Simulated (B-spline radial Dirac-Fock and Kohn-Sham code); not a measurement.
Core and valence levels of Sg²⁹⁺

System: Sg²⁹⁺, [Xe] 4f14 5d9 (predicted ground configuration); nuclear rms radius 5.9666 fm (A = 269).

The run's input, task.json:

```json
{"items": [{
  "Z": 106,
  "q": 29,
  "cfg": [[1, 0, 2], [2, 0, 2], [2, 1, 6], [3, 0, 2], [3, 1, 6], [3, 2, 10], [4, 0, 2], [4, 1, 6], [4, 2, 10], [4, 3, 14], [5, 0, 2], [5, 1, 6], [5, 2, 9]],
  "A": 269,
  "rrms": 5.9666,
  "do": ["binding"]
}]}
```

Run with: `python xray_run.py task.json out`

Level of theory: Dirac-Fock energy differences between relaxed states, corrected for Breit and QED terms; a B-spline atomic structure program. Correlation and solid-state effects are left out. Energies are counted from the vacuum level. Subshells whose hole state is unreliable or did not converge are left out.

All terms are in eV, carry their sign (relaxation lowers the binding energy) and add up to the binding energy; ⟨r⟩ is the mean radius of the orbital in the initial state.

```tsv
subshell	−ε (Koopmans)	relaxation	Breit	QED	binding energy	⟨r⟩ (bohr)
K	166910.5	-106.93	-799.66	-429.34	165574.6	0.011
L1	33902.6	-57.91	-108.27	-78.52	33657.9	0.045
L2	32883.1	-65.18	-180.01	-12.81	32625.1	0.035
L3	24906.9	-55.23	-83.32	-11.48	24756.9	0.048
M1	9635.5	-28.23	-23.12	-18.14	9566.1	0.117
M2	9162.1	-30.26	-38.36	-3.50	9090.0	0.109
M3	7240.9	-25.10	-16.78	-3.33	7195.7	0.131
M4	6517.3	-29.23	-16.00	1.08	6473.1	0.112
N1	3282.1	-9.31	-6.10	-5.11	3261.6	0.252
N2	3057.1	-9.66	-10.08	-0.87	3036.5	0.248
N3	2511.5	-7.38	-3.89	-0.88	2499.3	0.287
N4	2161.9	-7.90	-3.33	0.33	2151.0	0.279
N6	1609.1	-8.63	-0.77	0.36	1600.0	0.270
N7	1582.2	-8.29	-0.14	0.26	1574.1	0.275
O1	1373.3	-1.66	-1.86	-1.54	1368.2	0.494
O2	1270.9	-1.65	-2.93	-0.24	1266.1	0.502
O3	1107.3	-1.16	-1.10	-0.25	1104.8	0.566
O4,5	934.2	-1.03	-0.63	0.06	932.6	0.606
```

For the deepest level, K (1s), the Breit terms make up -0.483 % of the binding energy, QED -0.259 % and orbital relaxation -0.065 %.

Spin-orbit splittings: 2p 7868.2 eV, 3p 1894.3 eV, 4p 537.2 eV, 4f 25.96 eV, 5p 161.3 eV.

Going to the tabulated ground configuration of the next ion removes an electron from O4,5 (5d), computed at 932.6 eV. NIST lists 921 ± 4 eV as the ionisation energy of this species (theoretical), -11.64 eV from the computed value. Where a p, d or f shell is open in either ion the computed value averages over both j values and all terms, while the table refers to the lowest levels; that difference holds spin-orbit splitting (largest in heavy or highly charged ions), term energies where several electrons share open shells, and correlation, and it can reach 10 % or more.
